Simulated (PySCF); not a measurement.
PySCF input file for Ga(H)(OH)2 (GaH3O2), SMILES [OH][GaH][OH], PBE0/def2-TZVPD. Geometry: PBE-D3(BJ)/def2-TZVP. Other conformers were not sampled.

```python
import numpy as np
from pyscf import gto, scf, dft, lo
from pyscf.data import radii
from pyscf.prop.polarizability import rks as pol

mol = gto.M(
    atom='''
    Ga   -0.34015004   -0.00155600    0.00000000
    H    -1.89538413    0.01826347    0.00000000
    O     0.57676045   -1.54834853    0.00000000
    H     1.53488549   -1.38018626    0.00000000
    O     0.75302364    1.43957534    0.00000000
    H     0.26687724    2.28034447    0.00000000
    ''',
    basis='def2-TZVPD',
    charge=0,
    spin=0,
    symmetry=True,
    max_memory=1600,
    verbose=4,
)
mf = dft.RKS(mol, xc='pbe0').density_fit(auxbasis='def2-universal-jkfit')
mf.grids.level = 3
mf.conv_tol = 1e-10
mf.max_cycle = 100
mf.kernel()
mf.analyze()

dm = mf.make_rdm1()
dma, dmb = (dm[0], dm[1]) if dm.ndim == 3 else (dm / 2, dm / 2)
S, Zs, sl = mol.intor('int1e_ovlp'), mol.atom_charges(), mol.aoslice_by_atom()[:, 2:]
def atom_sum(d, blocks=sl):
    return np.array([d[p0:p1].sum() for p0, p1 in blocks])
pop = {'Mulliken': (atom_sum(np.diag(dma @ S)), atom_sum(np.diag(dmb @ S)))}
for name, c in (('lowdin', lo.orth_ao(mol, 'lowdin', pre_orth_ao=None)), ('meta_lowdin', lo.orth_ao(mol, 'meta_lowdin'))):
    c = S @ c
    pop[name] = (atom_sum(np.diag(c.T @ dma @ c)), atom_sum(np.diag(c.T @ dmb @ c)))
orbo = mf.mo_coeff[:, mf.mo_occ > 0]
c = S @ lo.vec_lowdin(lo.iao.iao(mol, orbo), S)
ref = lo.iao.reference_mol(mol).aoslice_by_atom()[:, 2:]
pop['IAO'] = (atom_sum(np.diag(c.T @ dma @ c), ref), atom_sum(np.diag(c.T @ dmb @ c), ref))
for name, (a, b) in pop.items():
    print(name, 'charges', (Zs - a - b).round(4), 'spin', (a - b).round(4))
PS, RS = (dma + dmb) @ S, (dma - dmb) @ S
mayer = np.array([[(PS[a:b, c:d] * PS[c:d, a:b].T + RS[a:b, c:d] * RS[c:d, a:b].T).sum() for c, d in sl] for a, b in sl])
c = S @ lo.orth_ao(mol, 'lowdin', pre_orth_ao=None)
wa, wb = c.T @ dma @ c, c.T @ dmb @ c
wiberg = np.array([[2 * (wa[a:b, e:f]**2 + wb[a:b, e:f]**2).sum() for e, f in sl] for a, b in sl])
for i in range(mol.natm):
    for j in range(i):
        if max(mayer[i, j], wiberg[i, j]) > 0.1:
            print(f'bond order {mol.atom_symbol(j)}{j + 1}-{mol.atom_symbol(i)}{i + 1}: Mayer {mayer[i, j]:.3f}, Wiberg (Lowdin) {wiberg[i, j]:.3f}')
# multipoles about the centre of nuclear charge
Zn = np.array([gto.charge(mol.atom_pure_symbol(i)) for i in range(mol.natm)])
O = Zn @ mol.atom_coords() / Zn.sum()
R = mol.atom_coords() - O
with mol.with_common_orig(O):
    r, rr = mol.intor('int1e_r'), mol.intor('int1e_rr').reshape(3, 3, mol.nao, mol.nao)
dip = (Zs @ R - np.einsum('xij,ij->x', r, dma + dmb)) * 2.541746473
q2 = np.einsum('a,ax,ay->xy', Zs, R, R) - np.einsum('xyij,ij->xy', rr, dma + dmb)
quad = (1.5 * q2 - 0.5 * np.trace(q2) * np.eye(3)) * 1.3450342
print('dipole / D', dip.round(4), 'traceless quadrupole (Buckingham) / D A', quad.round(4))
# charges fitted to the electrostatic potential on shells of 1.4 to 2.0 van der Waals radii
rv = radii.VDW[Zn]
leb = dft.LebedevGrid.MakeAngularGrid(50)[:, :3]
pts = np.vstack([p for s in (1.4, 1.6, 1.8, 2.0) for i in range(mol.natm) for p in [mol.atom_coord(i) + s * rv[i] * leb]
                 for p in [p[(np.linalg.norm(p[:, None] - mol.atom_coords(), axis=2) >= s * rv - 1e-6).all(1)]]])
A = 1 / np.linalg.norm(pts[:, None] - mol.atom_coords(), axis=2)
V = A @ Zs - np.hstack([np.einsum('gij,ij->g', mol.intor('int1e_grids', grids=p), dma + dmb) for p in np.array_split(pts, 40)])
n = mol.natm
esp = np.linalg.solve(np.block([[A.T @ A, np.ones((n, 1))], [np.ones((1, n)), np.zeros((1, 1))]]), np.r_[A.T @ V, mol.charge])[:n]
print('ESP charges', esp.round(4))
p = pol.Polarizability(mf)
p.max_cycle_cphf = 60
try:
    alpha = p.polarizability()
except RuntimeError as err:
    print('polarisability failed:', err)
```

Output:

```
PySCF version 2.14.0

[INPUT] verbose = 4
[INPUT] num. atoms = 6
[INPUT] num. electrons = 50
[INPUT] charge = 0
[INPUT] spin (= nelec alpha-beta = 2S) = 0
[INPUT] symmetry True subgroup None
[INPUT] Mole.unit = angstrom
[INPUT] Symbol           X                Y                Z      unit          X                Y                Z       unit  Magmom
[INPUT]  1 Ga    -0.340150040000  -0.001556000000   0.000000000000 AA   -0.642790416860  -0.002940413850   0.000000000000 Bohr   0.0
[INPUT]  2 H     -1.895384130000   0.018263470000   0.000000000000 AA   -3.581756906547   0.034512956384   0.000000000000 Bohr   0.0
[INPUT]  3 O      0.576760450000  -1.548348530000   0.000000000000 AA    1.089919289981  -2.925954667073   0.000000000000 Bohr   0.0
[INPUT]  4 H      1.534885490000  -1.380186260000   0.000000000000 AA    2.900513208669  -2.608174032288   0.000000000000 Bohr   0.0
[INPUT]  5 O      0.753023640000   1.439575340000   0.000000000000 AA    1.423008444923   2.720403128278   0.000000000000 Bohr   0.0
[INPUT]  6 H      0.266877240000   2.280344470000   0.000000000000 AA    0.504324892480   4.309226517966   0.000000000000 Bohr   0.0

nuclear repulsion = 195.958540119709
point group symmetry = Cs
symmetry origin: [3.02356181e-09 6.04712362e-09 0.00000000e+00]
symmetry axis x: [1.00000000e+00 3.76617991e-09 0.00000000e+00]
symmetry axis y: [-3.76617991e-09  1.00000000e+00  0.00000000e+00]
symmetry axis z: [0. 0. 1.]
num. orbitals of irrep A' = 111
num. orbitals of irrep A" = 50
number of shells = 61
number of NR pGTOs = 249
number of NR cGTOs = 161
basis = def2-TZVPD
ecp = {}


[settings echo left out]
init E= -2076.28726923146
HOMO (A') = -0.368776754510499  LUMO (A') = -0.0721295109350137  gap/eV = 8.07218
cycle= 1 E= -2076.55345566395  delta_E= -0.266  |g|=  1.3  |ddm|= 1.94
HOMO (A") = -0.131106007958585  LUMO (A") = -0.0116357005363286  gap/eV = 3.25095
cycle= 2 E= -2075.68753127237  delta_E= 0.866  |g|= 2.49  |ddm|= 2.51
HOMO (A') = -0.343345249192695  LUMO (A') = -0.0304468933692258  gap/eV = 8.51440
cycle= 3 E= -2076.80927680798  delta_E= -1.12  |g|= 0.204  |ddm|= 1.87
HOMO (A") = -0.314764617288736  LUMO (A") = -0.0266723444470127  gap/eV = 7.83939
cycle= 4 E= -2076.81566346798  delta_E= -0.00639  |g|= 0.108  |ddm|= 0.191
HOMO (A") = -0.319835508929152  LUMO (A") = -0.0281054654614525  gap/eV = 7.93838
cycle= 5 E= -2076.81672329248  delta_E= -0.00106  |g|= 0.015  |ddm|= 0.0598
HOMO (A") = -0.320365079229178  LUMO (A") = -0.0265228906803667  gap/eV = 7.99585
cycle= 6 E= -2076.81675830736  delta_E= -3.5e-05  |g|= 0.00662  |ddm|= 0.0145
HOMO (A") = -0.320457214282277  LUMO (A") = -0.0264711434003688  gap/eV = 7.99977
cycle= 7 E= -2076.81676492953  delta_E= -6.62e-06  |g|= 0.00274  |ddm|= 0.00542
HOMO (A") = -0.32070644467009  LUMO (A") = -0.0265314165843655  gap/eV = 8.00491
cycle= 8 E= -2076.81676628767  delta_E= -1.36e-06  |g|= 0.000164  |ddm|= 0.00176
HOMO (A") = -0.320692013005529  LUMO (A") = -0.0265305744010638  gap/eV = 8.00454
cycle= 9 E= -2076.81676629398  delta_E= -6.31e-09  |g|= 4.02e-05  |ddm|= 0.000202
HOMO (A") = -0.32069238043027  LUMO (A") = -0.0265320321348934  gap/eV = 8.00451
cycle= 10 E= -2076.81676629431  delta_E= -3.24e-10  |g|= 9.69e-06  |ddm|= 4.33e-05
HOMO (A") = -0.320690610264961  LUMO (A") = -0.0265313001986671  gap/eV = 8.00448
cycle= 11 E= -2076.81676629432  delta_E= -1.32e-11  |g|= 1.69e-06  |ddm|= 9.23e-06
HOMO (A") = -0.320690642398656  LUMO (A") = -0.0265315716710655  gap/eV = 8.00448
Extra cycle  E= -2076.81676629433  delta_E= -8.19e-12  |g|= 1.75e-06  |ddm|= 3.44e-06
converged SCF energy = -2076.81676629433
**** SCF Summaries ****
Total Energy =                       -2076.816766294326499
Nuclear Repulsion Energy =             195.958540119709170
One-electron Energy =                -3284.504091950609109
Two-electron Energy =                 1011.728785536573582
Two-electron Coulomb Energy =         1104.729690642593368
DFT Exchange-Correlation Energy =      -93.000905106019772
HOMO-LUMO gap [eV] =                     8.004476024852947
Wave-function symmetry = A'
occupancy for each irrep:     A'   A"
                              19    6
**** MO energy ****
MO #1 (A' #1), energy= -372.911392857867 occ= 2
MO #2 (A' #2), energy= -46.0556640919829 occ= 2
MO #3 (A" #1), energy= -40.7713357740618 occ= 2
MO #4 (A' #3), energy= -40.766543879926 occ= 2
MO #5 (A' #4), energy= -40.7663295481488 occ= 2
MO #6 (A' #5), energy= -19.2041017584833 occ= 2
MO #7 (A' #6), energy= -19.1992400493665 occ= 2
MO #8 (A' #7), energy= -5.57194310980758 occ= 2
MO #9 (A" #2), energy= -3.84609014184674 occ= 2
MO #10 (A' #8), energy= -3.83517304095837 occ= 2
MO #11 (A' #9), energy= -3.8348358081974 occ= 2
MO #12 (A' #10), energy= -1.00821778538544 occ= 2
MO #13 (A' #11), energy= -1.00207248738603 occ= 2
MO #14 (A' #12), energy= -0.869269732260741 occ= 2
MO #15 (A" #3), energy= -0.868727705607003 occ= 2
MO #16 (A" #4), energy= -0.867640501705587 occ= 2
[...]
MO #145 (A' #99), energy= 5.47805257744803 occ= 0
MO #146 (A' #100), energy= 5.54223524989515 occ= 0
MO #147 (A' #101), energy= 5.64815048813481 occ= 0
MO #148 (A' #102), energy= 6.23533421635415 occ= 0
MO #149 (A' #103), energy= 6.2846552061951 occ= 0
MO #150 (A" #47), energy= 6.48267468861247 occ= 0
MO #151 (A" #48), energy= 6.50412730941476 occ= 0
MO #152 (A" #49), energy= 6.54472768024661 occ= 0
MO #153 (A" #50), energy= 6.59221307157159 occ= 0
MO #154 (A' #104), energy= 6.59586830310447 occ= 0
MO #155 (A' #105), energy= 6.64649819242784 occ= 0
MO #156 (A' #106), energy= 6.85935516916597 occ= 0
MO #157 (A' #107), energy= 6.91465560194403 occ= 0
MO #158 (A' #108), energy= 7.11381005432602 occ= 0
MO #159 (A' #109), energy= 7.1287375754218 occ= 0
MO #160 (A' #110), energy= 43.8033258086374 occ= 0
MO #161 (A' #111), energy= 43.8390470240454 occ= 0
 ** Mulliken pop on meta-lowdin orthogonal AOs  **
 ** Mulliken pop  **
pop of  0 Ga 1s           1.99997
pop of  0 Ga 2s           1.99962
pop of  0 Ga 3s           1.99613
pop of  0 Ga 4s           0.90140
pop of  0 Ga 5s           0.00631
pop of  0 Ga 6s           0.00076
pop of  0 Ga 7s           0.00069
pop of  0 Ga 2px          1.99996
pop of  0 Ga 2py          1.99996
pop of  0 Ga 2pz          1.99996
pop of  0 Ga 3px          1.99986
pop of  0 Ga 3py          1.99983
pop of  0 Ga 3pz          1.99982
pop of  0 Ga 4px          0.60029
pop of  0 Ga 4py          0.35177
pop of  0 Ga 4pz          0.24692
pop of  0 Ga 5px          0.01186
pop of  0 Ga 5py          0.00957
pop of  0 Ga 5pz          0.00200
pop of  0 Ga 6px          0.00029
pop of  0 Ga 6py          0.00015
pop of  0 Ga 6pz          0.00014
pop of  0 Ga 3dxy         1.99756
pop of  0 Ga 3dyz         1.99957
pop of  0 Ga 3dz^2        1.99693
pop of  0 Ga 3dxz         1.99921
pop of  0 Ga 3dx2-y2      1.99845
pop of  0 Ga 4dxy         0.00262
pop of  0 Ga 4dyz         0.00476
pop of  0 Ga 4dz^2        0.00101
pop of  0 Ga 4dxz         0.00160
pop of  0 Ga 4dx2-y2      0.00368
pop of  0 Ga 5dxy         0.00113
pop of  0 Ga 5dyz         0.00381
pop of  0 Ga 5dz^2        0.00049
pop of  0 Ga 5dxz         0.00128
pop of  0 Ga 5dx2-y2      0.00177
pop of  0 Ga 6dxy         0.00039
pop of  0 Ga 6dyz         0.00006
pop of  0 Ga 6dz^2        0.00009
pop of  0 Ga 6dxz         0.00005
pop of  0 Ga 6dx2-y2      0.00084
pop of  0 Ga 7dxy         0.00044
pop of  0 Ga 7dyz         0.00007
pop of  0 Ga 7dz^2        0.00018
pop of  0 Ga 7dxz         0.00006
pop of  0 Ga 7dx2-y2      0.00025
pop of  0 Ga 4f-3         0.00100
pop of  0 Ga 4f-2         0.00101
pop of  0 Ga 4f-1         0.00028
pop of  0 Ga 4f+0         0.00103
pop of  0 Ga 4f+1         0.00043
pop of  0 Ga 4f+2         0.00018
pop of  0 Ga 4f+3         0.00089
pop of  1 H 1s            1.06222
pop of  1 H 2s            0.00225
pop of  1 H 3s            0.00054
pop of  1 H 2px           0.00256
pop of  1 H 2py           0.00028
pop of  1 H 2pz           0.00022
pop of  1 H 3px           0.00023
pop of  1 H 3py           0.00063
pop of  1 H 3pz           0.00038
pop of  2 O 1s            1.99996
pop of  2 O 2s            1.67148
pop of  2 O 3s            0.00272
pop of  2 O 4s            0.00134
pop of  2 O 5s            0.00089
pop of  2 O 6s            0.00026
pop of  2 O 2px           1.42461
pop of  2 O 2py           1.73984
pop of  2 O 2pz           1.85311
pop of  2 O 3px           0.00322
pop of  2 O 3py           0.00383
pop of  2 O 3pz           0.00457
pop of  2 O 4px           0.00084
pop of  2 O 4py           0.00111
pop of  2 O 4pz           0.00089
pop of  2 O 5px           0.00031
pop of  2 O 5py           0.00070
pop of  2 O 5pz           0.00114
pop of  2 O 3dxy          0.00263
pop of  2 O 3dyz          0.00191
pop of  2 O 3dz^2         0.00230
pop of  2 O 3dxz          0.00054
pop of  2 O 3dx2-y2       0.00266
pop of  2 O 4dxy          0.00044
pop of  2 O 4dyz          0.00034
pop of  2 O 4dz^2         0.00042
pop of  2 O 4dxz          0.00021
pop of  2 O 4dx2-y2       0.00026
pop of  2 O 5dxy          0.00006
pop of  2 O 5dyz          0.00002
pop of  2 O 5dz^2         0.00016
pop of  2 O 5dxz          0.00016
pop of  2 O 5dx2-y2       0.00050
pop of  2 O 4f-3          0.00008
pop of  2 O 4f-2          0.00001
pop of  2 O 4f-1          0.00008
pop of  2 O 4f+0          0.00009
pop of  2 O 4f+1          0.00021
pop of  2 O 4f+2          0.00002
pop of  2 O 4f+3          0.00026
pop of  3 H 1s            0.64298
pop of  3 H 2s            0.00593
pop of  3 H 3s            0.00486
pop of  3 H 2px           0.00108
pop of  3 H 2py           0.00259
pop of  3 H 2pz           0.00334
pop of  3 H 3px           0.00029
pop of  3 H 3py           0.00103
pop of  3 H 3pz           0.00017
pop of  4 O 1s            1.99996
pop of  4 O 2s            1.67394
pop of  4 O 3s            0.00307
pop of  4 O 4s            0.00128
pop of  4 O 5s            0.00081
pop of  4 O 6s            0.00023
pop of  4 O 2px           1.73307
pop of  4 O 2py           1.43343
pop of  4 O 2pz           1.85706
pop of  4 O 3px           0.00452
pop of  4 O 3py           0.00288
pop of  4 O 3pz           0.00478
pop of  4 O 4px           0.00114
pop of  4 O 4py           0.00044
pop of  4 O 4pz           0.00082
pop of  4 O 5px           0.00089
pop of  4 O 5py           0.00035
pop of  4 O 5pz           0.00115
pop of  4 O 3dxy          0.00368
pop of  4 O 3dyz          0.00011
pop of  4 O 3dz^2         0.00230
pop of  4 O 3dxz          0.00237
pop of  4 O 3dx2-y2       0.00161
pop of  4 O 4dxy          0.00024
pop of  4 O 4dyz          0.00007
pop of  4 O 4dz^2         0.00051
pop of  4 O 4dxz          0.00057
pop of  4 O 4dx2-y2       0.00049
pop of  4 O 5dxy          0.00026
pop of  4 O 5dyz          0.00016
pop of  4 O 5dz^2         0.00028
pop of  4 O 5dxz          0.00008
pop of  4 O 5dx2-y2       0.00044
pop of  4 O 4f-3          0.00003
pop of  4 O 4f-2          0.00000
pop of  4 O 4f-1          0.00018
pop of  4 O 4f+0          0.00009
pop of  4 O 4f+1          0.00011
pop of  4 O 4f+2          0.00002
pop of  4 O 4f+3          0.00032
pop of  5 H 1s            0.64227
pop of  5 H 2s            0.00588
pop of  5 H 3s            0.00489
pop of  5 H 2px           0.00263
pop of  5 H 2py           0.00121
pop of  5 H 2pz           0.00372
pop of  5 H 3px           0.00091
pop of  5 H 3py           0.00030
pop of  5 H 3pz           0.00036
 [note: PySCF takes these on meta-Lowdin orbitals]
 ** Mulliken atomic charges  **
charge of    0Ga =      0.85163
charge of    1H =     -0.06930
charge of    2O =     -0.72415
charge of    3H =      0.33773
charge of    4O =     -0.73374
charge of    5H =      0.33783
Dipole moment(X, Y, Z, Debye): -1.09655,  1.54563,  0.00000
Mulliken charges [ 0.6206 -0.175  -0.4959  0.2973 -0.5174  0.2705] spin [0. 0. 0. 0. 0. 0.]
lowdin charges [ 6.026e-01 -6.150e-02 -2.754e-01  1.250e-02 -2.788e-01  6.000e-04] spin [0. 0. 0. 0. 0. 0.]
meta_lowdin charges [ 0.8516 -0.0693 -0.7242  0.3377 -0.7337  0.3378] spin [0. 0. 0. 0. 0. 0.]
IAO charges [ 0.977  -0.1416 -0.7726  0.3585 -0.7811  0.3598] spin [0. 0. 0. 0. 0. 0.]
bond order Ga1-H2: Mayer 0.868, Wiberg (Lowdin) 0.824
bond order Ga1-O3: Mayer 1.067, Wiberg (Lowdin) 1.479
bond order H2-O3: Mayer 0.039, Wiberg (Lowdin) 0.162
bond order Ga1-H4: Mayer 0.025, Wiberg (Lowdin) 0.160
bond order O3-H4: Mayer 0.919, Wiberg (Lowdin) 1.313
bond order Ga1-O5: Mayer 1.064, Wiberg (Lowdin) 1.460
bond order H2-O5: Mayer 0.056, Wiberg (Lowdin) 0.156
bond order O3-O5: Mayer 0.015, Wiberg (Lowdin) 0.216
bond order Ga1-H6: Mayer 0.033, Wiberg (Lowdin) 0.160
bond order O5-H6: Mayer 0.939, Wiberg (Lowdin) 1.329
dipole / D [-1.0965  1.5456  0.    ] traceless quadrupole (Buckingham) / D A [[ 0.7262 -4.8085  0.    ]
 [-4.8085 -2.8035  0.    ]
 [ 0.      0.      2.0773]]
ESP charges [ 0.867  -0.1651 -0.7393  0.4104 -0.7234  0.3505]
Isotropic polarizability 37.7779077382
Polarizability anisotropy 10.6746640599
```

Self-consistency was reached.
